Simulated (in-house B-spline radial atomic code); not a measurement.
Cm³⁺. Computed with a B-spline radial atomic code. Model: all-electron spherical atom, spin shells full or empty, radial basis limit, no spin-orbit coupling, Breit or QED, empty-state partial waves extrapolated as (l+1/2)^-4, RPA, G0W0 and static COHSEX of the highest shell as one setting changes (uncorrelated shells keep exact exchange).

Empty levels are discrete states of a finite basis, so the steps are uneven.

Without the two-electron picture change, core correlation of heavy ions comes too large.

Given: element Cm; charge 3; filled core Rn; hamiltonian one-electron scalar X2C; mean-field start Hartree-Fock; highest l of empty states 9; nuclear rms radius 5.8153 fm; lowest nl shells left uncorrelated 14; highest mean-field shell 5f up; box radius 14.14 bohr.

Shell: 5f 7 0 (electrons up and down).

```json
{"highest empty level kept (hartree)": "5.33", "RPA correlation energy (hartree)": "-0.43033", "G0W0 level (eV)": "-39.166", "G0W0 minus most complete (meV)": "690.7", "COHSEX level (eV)": "-40.551", "linearised minus solved G0W0 (meV)": "-0.4"}
{"highest empty level kept (hartree)": "10.67", "RPA correlation energy (hartree)": "-0.51541", "G0W0 level (eV)": "-39.455", "G0W0 minus most complete (meV)": "402.3", "COHSEX level (eV)": "-41.4", "linearised minus solved G0W0 (meV)": "-0.2"}
{"highest empty level kept (hartree)": "18.67", "RPA correlation energy (hartree)": "-0.559", "G0W0 level (eV)": "-39.634", "G0W0 minus most complete (meV)": "223", "COHSEX level (eV)": "-41.956", "linearised minus solved G0W0 (meV)": "-0.1"}
{"highest empty level kept (hartree)": "32", "RPA correlation energy (hartree)": "?", "G0W0 level (eV)": "?", "G0W0 minus most complete (meV)": "?", "COHSEX level (eV)": "?", "linearised minus solved G0W0 (meV)": "?"}
{"highest empty level kept (hartree)": "53.33", "RPA correlation energy (hartree)": "-0.59629", "G0W0 level (eV)": "-39.818", "G0W0 minus most complete (meV)": "39.3", "COHSEX level (eV)": "-42.536", "linearised minus solved G0W0 (meV)": "0"}
{"highest empty level kept (hartree)": "96", "RPA correlation energy (hartree)": "?", "G0W0 level (eV)": "?", "G0W0 minus most complete (meV)": "?", "COHSEX level (eV)": "?", "linearised minus solved G0W0 (meV)": "?"}
{"highest empty level kept (hartree)": "160", "RPA correlation energy (hartree)": "-0.60246", "G0W0 level (eV)": "-39.854", "G0W0 minus most complete (meV)": "3", "COHSEX level (eV)": "-42.683", "linearised minus solved G0W0 (meV)": "0"}
{"highest empty level kept (hartree)": "320", "RPA correlation energy (hartree)": "-0.60284", "G0W0 level (eV)": "-39.856", "G0W0 minus most complete (meV)": "1", "COHSEX level (eV)": "-42.692", "linearised minus solved G0W0 (meV)": "0"}
{"highest empty level kept (hartree)": "640", "RPA correlation energy (hartree)": "-0.60296", "G0W0 level (eV)": "-39.857", "G0W0 minus most complete (meV)": "0.3", "COHSEX level (eV)": "-42.695", "linearised minus solved G0W0 (meV)": "0"}
{"highest empty level kept (hartree)": "1333.3", "RPA correlation energy (hartree)": "-0.60301", "G0W0 level (eV)": "-39.857", "G0W0 minus most complete (meV)": "0", "COHSEX level (eV)": "-42.697", "linearised minus solved G0W0 (meV)": "0"}
{"highest empty level kept (hartree)": "3200", "RPA correlation energy (hartree)": "-0.60302", "G0W0 level (eV)": "-39.857", "G0W0 minus most complete (meV)": "0", "COHSEX level (eV)": "-42.697", "linearised minus solved G0W0 (meV)": "0"}
{"highest empty level kept (hartree)": "10667", "RPA correlation energy (hartree)": "-0.60302", "G0W0 level (eV)": "-39.857", "G0W0 minus most complete (meV)": "0", "COHSEX level (eV)": "-42.697", "linearised minus solved G0W0 (meV)": "0"}
```

(1) What follows for highest empty level kept = 32?

(2) What follows for highest empty level kept = 96?

Answers

(1) RPA correlation energy -0.586 hartree; G0W0 level -39.76 eV; G0W0 minus most complete 97 meV; COHSEX level -42.344 eV; linearised minus solved G0W0 -0.1 meV.

(2) RPA correlation energy -0.60126 hartree; G0W0 level -39.847 eV; G0W0 minus most complete 9.9 meV; COHSEX level -42.657 eV; linearised minus solved G0W0 0 meV.

Run times: 12 timed runs behind this took 1.4 to 1.8 s of wall time each (median 1.6 s), on one thread of Arm Neoverse V1. The hosts were shared with other jobs, which can slow a run.
